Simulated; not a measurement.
Removal energies from the nobelium ion No4+, [Rn] 5f12, by Delta-SCF beside the eigenvalue of the level emptied. Calculated with a radial shooting solver on a logarithmic mesh with Libxc functionals: scalar-relativistic Kohn-Sham, PBEsol, spin-polarised, spherical densities, finite nucleus; Fermi nuclear charge, rms radius of each element as measured or else 0.836 A^(1/3) + 0.57 fm. Open shells are filled with parallel spins first.

removed from          final configuration  Delta-SCF (eV)  -eigenvalue (eV)
5f                              [Rn] 5f11          62.408            53.366
6p                          [Hg] 5f12 6p5          76.205            69.288
6s            [Xe] 4f14 5d10 5f12 6s1 6p6          118.02            110.03
5d             [Xe] 4f14 5d9 5f12 6s2 6p6          206.29            196.10

Timing: 5 timed runs behind this took 0.48 to 0.5 s of wall time each (median 0.49 s), on one thread (processor not recorded).
